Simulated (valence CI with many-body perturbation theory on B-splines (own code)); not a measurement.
## E1 transitions of Lr98+

Level of theory: valence CI with perturbative core correlation (CI+MBPT): three valence electrons over a frozen Dirac-Fock core [He], a basis of 11 s, 11 p, 9 d, 7 f, 5 g, 2 h, 1 i functions for each j, with the one-electron correlation potential Σ1, the two-electron term Σ2, the three-electron term Σ3, Breit, model QED; selected CI, second order for the rest (own B-spline code, finite nucleus).

The last digits are not significant, and no measured levels were compared; by estimate large intervals hold to a few tenths of a per cent, small ones and those within an open d or f shell to about a per cent.

Lines 201 to 226 of 226 in falling wavelength, among levels below 33951 eV, chosen from the strongest by gf and those to the six lowest levels. Wavelengths and rates use the calculated energies. Electric multipoles are in the length gauge, E1 and E2 with the static RPA response of the core. Weak lines are less certain than strong ones. Lines between different terms over intervals too small for the method are left out, as are lines whose strength nearly cancels. The highest levels of a list are the least certain.

Levels are named by their leading jj configuration (3d3/2^4 stands for four electrons in 3d with j = 3/2), which in mixed levels can hold well under half, so a name can repeat and another be missing. Letters in brackets count levels of one name in rising energy.

```tsv
λ vac (nm)	Upper	Lower	A (s⁻¹)	S (a.u.)
0.04711	(2s 2p1/2 4d3/2) J=3/2 [b]	(2s 2p1/2 2p3/2) J=3/2 [a]	9.21e+13	1.90e-05
0.04711	(2s 2p1/2 4d3/2) J=1/2	(2s 2p1/2 2p3/2) J=3/2 [a]	4.39e+13	4.53e-06
0.04677	(2s^2 4d5/2) J=5/2	(2s^2 2p3/2) J=3/2	2.08e+15	6.29e-04
0.04674	(2s 2p1/2 3d3/2) J=3/2 [a]	(2s 2p1/2^2) J=1/2	1.12e+15	2.26e-04
0.04664	(2s 2p1/2 3d3/2) J=3/2 [b]	(2s 2p1/2^2) J=1/2	7.78e+15	1.56e-03
0.04663	(2s 2p1/2 3d3/2) J=1/2	(2s 2p1/2^2) J=1/2	8.59e+15	8.60e-04
0.04641	(2s^2 3d3/2) J=3/2	(2s^2 2p1/2) J=1/2	6.78e+15	1.34e-03
0.04600	(2s 2p1/2 3p3/2) J=3/2 [a]	(2s^2 2p1/2) J=1/2	4.23e+14	8.13e-05
0.04592	(2s 2p1/2 3p3/2) J=3/2 [b]	(2s^2 2p1/2) J=1/2	1.00e+15	1.92e-04
0.04592	(2s 2p1/2 3p3/2) J=1/2	(2s^2 2p1/2) J=1/2	1.73e+15	1.66e-04
0.04591	(2p1/2^2 3p3/2) J=3/2	(2s 2p1/2^2) J=1/2	9.53e+14	1.82e-04
0.04579	(2s 2p1/2 3d5/2) J=3/2	(2s 2p1/2^2) J=1/2	1.05e+14	1.99e-05
0.04498	(2p1/2^2 3d3/2) J=3/2	(2s^2 2p1/2) J=1/2	8.28e+13	1.49e-05
0.03823	(2s 2p1/2 4s) J=3/2	(2s 2p1/2^2) J=1/2	9.75e+13	1.07e-05
0.03806	(2s^2 4s) J=1/2	(2s^2 2p1/2) J=1/2	1.27e+14	6.92e-06
0.03764	(2s 2p1/2 4p1/2) J=1/2 [a]	(2s^2 2p1/2) J=1/2	4.99e+14	2.63e-05
0.03760	(2s 2p1/2 4p1/2) J=3/2	(2s^2 2p1/2) J=1/2	9.63e+14	1.01e-04
0.03759	(2p1/2^2 4p1/2) J=1/2	(2s 2p1/2^2) J=1/2	1.51e+15	7.93e-05
0.03758	(2s 2p1/2 4p1/2) J=1/2 [b]	(2s^2 2p1/2) J=1/2	4.46e+14	2.34e-05
0.03716	(2s 2p1/2 4d3/2) J=3/2 [a]	(2s 2p1/2^2) J=1/2	8.20e+14	8.31e-05
0.03711	(2s 2p1/2 4d3/2) J=3/2 [b]	(2s 2p1/2^2) J=1/2	2.50e+15	2.52e-04
0.03711	(2s 2p1/2 4d3/2) J=1/2	(2s 2p1/2^2) J=1/2	3.21e+15	1.62e-04
0.03696	(2s^2 4d3/2) J=3/2	(2s^2 2p1/2) J=1/2	2.47e+15	2.46e-04
0.03665	(2s 2p1/2 4p3/2) J=3/2 [a]	(2s^2 2p1/2) J=1/2	2.87e+14	2.79e-05
0.03660	(2s 2p1/2 4p3/2) J=3/2 [b]	(2s^2 2p1/2) J=1/2	6.12e+14	5.92e-05
0.03660	(2s 2p1/2 4p3/2) J=1/2	(2s^2 2p1/2) J=1/2	9.19e+14	4.45e-05
```

Time and hardware: the calculation behind this took 1.8 min on one thread of Arm Neoverse V1. The host was shared with other jobs.
